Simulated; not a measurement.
The cluster Ge2C2⁺, relaxed as a doublet with UKS r2SCAN-D4/def2-SVP, starting from the GFN2-xTB geometry. Force threshold 0.02 eV/Å.

Another isomer (doublet) lies 0.88 eV lower at PBE0-D4/def2-TZVP; other spin states weren't run for this one.

Start:

```xyz
4

Ge   -0.464    0.315    1.880
Ge    0.464   -0.316   -1.879
C     0.110    0.639   -0.191
C    -0.111   -0.638    0.191
```

Q: Estimate the energy that the relaxation releases and the steps that it takes.

A: 0.5 kcal/mol, in 4 steps; 14 s on 4 threads of Arm Neoverse V1 on a shared host. No frequencies were taken in this run, so the end may be a saddle point.

Q: Does the start keep its bonding and symmetry?

A: By distances, no bond broke or formed. The bond that changes most is Ge2–C3, from 1.97 to 1.94 Å (atoms count from 1). Point group C2h at the start, C2h at the end, both within 0.05 Å.

Q: Predict the relaxed structure.

A: 
```xyz
4

Ge   -0.459    0.310    1.861
Ge    0.459   -0.311   -1.861
C     0.110    0.628   -0.194
C    -0.110   -0.627    0.194
```
Bond lengths: 4 × C–Ge 1.94 to 2.16 Å; 1 × C–C 1.33 Å.
